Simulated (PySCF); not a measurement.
Predicted microwave data (PBE0-D3(BJ)/def2-SVP geometry optimisation, gas phase in PySCF) for one isomer of C7H10N2:

| Quantity | Value |
| --- | --- |
| Rotational constants | A = 2924, B = 1444, C = 1053 MHz |
| Dipole components | \|μa\| = 0.17 D, \|μb\| = 2.54 D, \|μc\| = 0.01 D |
| Inertial defect | -42.76 u·Å² |
| κ | -0.58 |

Question: Which candidate fits, each taken in the one conformer that was computed?
A. `CN(C)c1ccncc1`
B. `[CH3:1][CH2:2][NH:3][c:4]1[cH:5][cH:6][cH:7][cH:8][n:9]1` with C1–C2–N3–C4 -78°, C2–N3–C4–C5 173°
C. `CN(C)c1cccnc1`
D. `[CH3:1][c:2]1[cH:3][cH:4][n:5][n:6]1[CH:7]1[CH2:8][CH2:9]1` with N5–N6–C7–C8 52°
E. tert-butylmalononitrile, `CC(C)(C)C(C#N)C#N`
F. `[CH3:1][N:2]([CH3:3])/[CH:4]=[CH:5]/[CH:6]=[CH:7]/[C:8]#[N:9]` with C4–C5–C6–C7 180°

Answer: D. It is Cc1ccnn1C1CC1, an asymmetric top, point group C1. The candidates at the same level (rigid rotor, commonest isotopes):

```json
{"SMILES": "Cc1ccnn1C1CC1", "A (MHz)": "2924", "B (MHz)": "1444", "C (MHz)": "1053", "μa (D)": "0.17", "μb (D)": "2.54", "μc (D)": "0.01", "Δ (u·Å²)": "-42.76", "point group": "C1", "rotor": "asymmetric top"}
{"SMILES": "CC(C)(C)C(C#N)C#N", "A (MHz)": "1805", "B (MHz)": "1655", "C (MHz)": "1080", "μa (D)": "4.30", "μb (D)": "0.00", "μc (D)": "1.35", "Δ (u·Å²)": "-117.52", "point group": "Cs", "rotor": "asymmetric top"}
{"SMILES": "CCNc1ccccn1", "A (MHz)": "3935", "B (MHz)": "1074", "C (MHz)": "913.1", "μa (D)": "0.44", "μb (D)": "1.78", "μc (D)": "0.48", "Δ (u·Å²)": "-45.40", "point group": "C1", "rotor": "asymmetric top"}
{"SMILES": "CN(C)c1cccnc1", "A (MHz)": "3562", "B (MHz)": "1250", "C (MHz)": "936.9", "μa (D)": "3.33", "μb (D)": "1.76", "μc (D)": "0.08", "Δ (u·Å²)": "-6.67", "point group": "near Cs", "rotor": "asymmetric top"}
{"SMILES": "CN(C)c1ccncc1", "A (MHz)": "3616", "B (MHz)": "1231", "C (MHz)": "929.0", "μa (D)": "4.67", "μb (D)": "0.00", "μc (D)": "0.00", "Δ (u·Å²)": "-6.41", "point group": "C2v", "rotor": "asymmetric top"}
{"SMILES": "CN(C)/C=C/C=C/C#N", "A (MHz)": "6941", "B (MHz)": "508.2", "C (MHz)": "476.7", "μa (D)": "9.09", "μb (D)": "0.67", "μc (D)": "0.13", "Δ (u·Å²)": "-7.09", "point group": "–", "rotor": "near-prolate asymmetric top"}
```

`CN(C)/C=C/C=C/C#N` has A 137 % too high; `CN(C)c1cccnc1` has A 22 % too high; `CC(C)(C)C(C#N)C#N` has A 38 % too low; `CN(C)c1ccncc1` has A 24 % too high; `CCNc1ccccn1` has A 35 % too high. No structure here is proved a minimum.

Time and hardware: 6 timed runs behind this (PBE0-D3(BJ)/def2-SVP geometry optimisation; inputs of 19 atoms) took 42 s to 7.3 min of wall time each (median 80 s), on one thread of AMD EPYC 7R43 or AMD EPYC 9R45 (where recorded). Some hosts were shared, so the times are rough.
